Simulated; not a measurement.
The numbers below are computed, except where a source is named.
Species: No IV. Configuration: [Rn] 5f13. Code: a radial shooting solver on a logarithmic mesh with Libxc functionals. Model: scalar-relativistic Kohn-Sham, LDA (Slater exchange, Perdew-Wang correlation), spin-polarised, spherical densities, point nucleus; open shells are filled with parallel spins first (spin-orbit coupling, left out, can overturn this in heavy ions).

Normalised radial functions P(r) = r R(r), r in bohr:

| r | 5d down | 6p up |
|---|---|---|
| 0.001179 | 0.0001 | 0.0044 |
| 0.001584 | 0.0002 | 0.0070 |
| 0.002113 | 0.0003 | 0.0109 |
| 0.002841 | 0.0007 | 0.0171 |
| 0.00379 | 0.0016 | 0.0262 |
| 0.005095 | 0.0033 | 0.0402 |
| 0.006795 | 0.0069 | 0.0596 |
| 0.009063 | 0.0143 | 0.0860 |
| 0.01219 | 0.0295 | 0.1197 |
| 0.01625 | 0.0578 | 0.1548 |
| 0.02185 | 0.1108 | 0.1816 |
| 0.02914 | 0.1965 | 0.1785 |
| 0.03918 | 0.3253 | 0.1192 |
| 0.05226 | 0.4714 | -0.0052 |
| 0.07026 | 0.5719 | -0.1664 |
| 0.09371 | 0.4981 | -0.2520 |
| 0.125 | 0.1484 | -0.1464 |
| 0.168 | -0.4188 | 0.1470 |
| 0.2241 | -0.7928 | 0.3477 |
| 0.3013 | -0.5232 | 0.1510 |
| 0.4019 | 0.3596 | -0.3166 |
| 0.5404 | 1.2153 | -0.4911 |
| 0.7207 | 1.3511 | -0.0399 |
| 0.969 | 0.8792 | 0.6507 |
| 1.292 | 0.3692 | 0.9648 |
| 1.724 | 0.0977 | 0.8043 |
| 2.318 | 0.0141 | 0.4282 |
| 3.091 | 0.0010 | 0.1464 |
| 4.156 | 0.0000 | 0.0271 |

5d down: eigenvalue -178.17 eV, 2 radial nodes at r = 0.136, 0.362 bohr, <r> = 0.715 bohr, 90 % of the charge inside 1.04 bohr. 6p up: eigenvalue -55.165 eV, 4 radial nodes at r = 0.0517, 0.147, 0.332, 0.733 bohr, <r> = 1.50 bohr, 90 % of the charge inside 2.17 bohr.

Run time: the run behind this took 0.48 s of wall time on one thread (processor not recorded).
